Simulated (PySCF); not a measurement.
Compound: Au(CO)Ph, C7H5AuO (singlet state).
Cartesian coordinates in Å at the PBE0-D3(BJ)/def2-SVP level; atoms count from 1:
```xyz
14
C7H5AuO angstrom
Au    -0.084    0.009    2.537
C     -0.152    0.016    4.499
O     -0.192    0.020    5.629
C     -0.017    0.001    0.508
C     -1.189   -0.125   -0.262
C     -1.145   -0.133   -1.656
C      0.075   -0.014   -2.319
C      1.250    0.112   -1.579
C      1.203    0.119   -0.185
H     -2.159   -0.219    0.232
H     -2.071   -0.231   -2.228
H      0.111   -0.020   -3.412
H      2.212    0.205   -2.091
H      2.140    0.219    0.369
```

The calculation used PBE0-D3(BJ)/def2-SVP geometry optimisation, gas phase, def2 core potentials past Kr (PySCF).

Masses are those of the commonest isotopes; rigid-rotor values at the optimised geometry. The values belong to one conformer.

(1) Give the principal moments of inertia and the rotational constants in MHz.

(2) Classify the top.

(3) What does the inertial defect say?

(4) Which lines would a microwave search look for?

(5) Estimate the classical rotational partition function at 100 K, 200 K and 500 K.

Answers

(1) Ia = 88.27, Ib = 1093.56, Ic = 1181.83 u·Å²; 505379 MHz·u·Å²/I gives A = 5726, B = 462.1, C = 427.6 MHz.

(2) A near-prolate asymmetric top: κ = (2 × 462.1 − 5726 − 427.6)/(5726 − 427.6) = -0.99.

(3) Planar: Δ = Ic − Ia − Ib = 0.00 u·Å². For a rigid frame Δ = −2 Σ m c², so it vanishes when all atoms lie in the ab plane; here none is more than 0.01 Å from it.

(4) The dipole components are |μa| = 2.29 D, |μb| = 0.00 D, |μc| = 0.00 D; the symmetry axis of this C2v structure is a, so μb and μc vanish by symmetry and there are no b-type or c-type lines. Some of the stronger lines:

| type | branch | J(Ka,Kc) | MHz | lower level (cm⁻¹) |
| --- | --- | --- | --- | --- |
| a | Q | 4(1,3) ← 4(1,4) | 345 | 0.467 |
| a | R | 1(0,1) ← 0(0,0) | 890 | 0.000 |
| a | R | 2(1,2) ← 1(1,1) | 1745 | 0.205 |
| a | R | 2(0,2) ← 1(0,1) | 1779 | 0.030 |
| a | R | 2(1,1) ← 1(1,0) | 1814 | 0.206 |
| a | R | 3(1,3) ← 2(1,2) | 2617 | 0.263 |
| a | R | 3(0,3) ← 2(0,2) | 2669 | 0.089 |
| a | R | 3(2,2) ← 2(2,1) | 2669 | 0.794 |
| a | R | 3(2,1) ← 2(2,0) | 2670 | 0.794 |
| a | R | 3(1,2) ← 2(1,1) | 2721 | 0.267 |
| a | R | 4(1,4) ← 3(1,3) | 3490 | 0.351 |
| a | R | 4(0,4) ← 3(0,3) | 3557 | 0.178 |
| a | R | 4(2,3) ← 3(2,2) | 3559 | 0.883 |
| a | R | 4(3,2) ← 3(3,1) | 3559 | 1.763 |
| a | R | 4(3,1) ← 3(3,0) | 3559 | 1.763 |
| a | R | 4(2,2) ← 3(2,1) | 3561 | 0.883 |
| a | R | 4(1,3) ← 3(1,2) | 3628 | 0.358 |

(5) Point group C2v, symmetry number σ = 2; q = (√π/σ)·√((kT/h)³/(ABC)), k/h = 20836.6 MHz/K: 79200 at 100 K, 224000 at 200 K, 886000 at 500 K.

Whether it is a minimum is left open (no frequencies). These are rigid-rotor constants of the computed structure; measured ground-state constants (B0) also hold zero-point vibration.

The run took 3.7 min of wall time on Arm Neoverse V1, one thread, no GPU, shared host with 32 logical CPUs at a one-minute load of 32, and the process peaked at 0.71 GiB of memory. These figures are those of the optimisation.
